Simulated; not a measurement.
A basis-limit estimate, worked out

An elementary step of CH$_{8}$ClF$_{3}$OSi$_{2}$, closed shell (CH₆F₂OSi₂ ([CH3][Si]([F])([F])[O][SiH3]) + HCl + HF → CH₃ClF₂Si ([CH3][Si]([F])([F])[Cl]) + SiH₄O ([OH][SiH3]) + HF (still joined by a long Si–O bond); Si–O, H–Cl, H–F broken or loosened, Si–Cl, O–H, H–F formed or tightened). “Start” and “end” are the PBE0-D4/def2-TZVP structures reached by relaxing down either side of its saddle point, with the molecules still in contact.

Basis: def2-TZVPP and def2-QZVPP; cores frozen in the correlated methods.

Energies in eV:

| quantity | end | start |
| --- | --- | --- |
| Hartree–Fock, triple zeta (X = 3) | -39552.38339 | -39553.76619 |
| Hartree–Fock, quadruple zeta (X = 4) | -39553.77642 | -39555.17390 |
| MP2 correlation, X = 3 | -44.97853 | -44.45029 |
| MP2 correlation, X = 4 | -48.98399 | -48.39940 |
| CCSD(T) correlation, X = 3 | -47.99826 | -47.52792 |

(1) Work out the step energy at the basis limit: extrapolate Hartree–Fock as E(X) = E∞ + A exp(−7.88 √X) and the MP2 correlation as E(X) = E∞ + B X^−2.97 (the exponents that Neese and Valeev fitted for def2-TZVPP and QZVPP), then add CCSD(T) − MP2 in triple zeta.

The T1 diagnostic stays at or below 0.012.

Results:

(1) Each step is linear, so take the differences first (end − start): Hartree–Fock 1.38280 (X = 3) and 1.39748 (X = 4); MP2 correlation -0.52824 and -0.58459; CCSD(T) correlation -0.47034.
Two points give E∞ = E(4) + w [E(4) − E(3)], with w = 1/(exp(7.88 (2 − √3)) − 1) = 0.1377 for Hartree–Fock and w = 1/((4/3)^2.97 − 1) = 0.7407 for the correlation.
Hartree–Fock: 1.39748 + 0.1377 × 0.01468 = 1.3995 eV.
MP2 correlation: -0.58459 + 0.7407 × (-0.05635) = -0.6263 eV.
CCSD(T) − MP2: -0.47034 − (-0.52824) = 0.0579 eV.
Sum: 1.3995 + (-0.6263) + 0.0579 = 0.8311 eV, or 19.17 kcal/mol. Plain CCSD(T) in triple zeta gives 0.9125 eV, so the larger basis shifts the result by -0.0814 eV.

Labels in which every atom is bracketed show which atoms are joined, not bond orders.

For scale, one of the runs: CCSD(T)/def2-TZVPP, 393 basis functions, launched by `dft run in.yaml --threads 4 --pin off --events-out ev --progress --plain --max-ram 66560MiB --backend cuda --devices 0, --max-vram 37GiB`. Hardware: 4 CPU threads of an AMD EPYC 7R13 and a share of one NVIDIA H100, shared host. Wall time 42 s; peak host memory 1.7 GiB.
